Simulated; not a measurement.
The numbers below are computed, except where a source is named.
Kinetic energies: the exact non-interacting value of the Kohn-Sham orbitals and orbital-free approximations, in hartree. Species: No [Rn] 5f14 7s2; He+ 1s1. Code: a radial shooting solver on a logarithmic mesh with Libxc functionals. Model: non-relativistic Kohn-Sham, LDA (Slater exchange, Perdew-Wang correlation), spin-polarised, spherical densities, point nucleus. Every spin shell is full or empty, so the densities are truly spherical. Functionals are evaluated on that one density, not self-consistently.

functional,No,He+
exact,32775.1,1.92380
Thomas-Fermi,31380,1.7583
von Weizsacker,10681,1.9238
TF + vW,42061,3.6821
TF + vW/9,32567,1.9721
TF + vW/5,33516,2.1431
LC94,32787,1.9628
APBEK,32792,1.9600
revAPBEK,32832,1.9772
Thakkar,32500,1.9668
Pearson,32525,1.8751
LKT,37533,3.1213
DePristo-Kress,32710,1.9743
Ernzerhof,32627,2.0460

Of two timed runs behind this, the shorter needed 0.09 s of wall time and the longer 0.6 s, on one thread of Intel Xeon Platinum 8259CL. The hosts were shared with other jobs, which can slow a run.
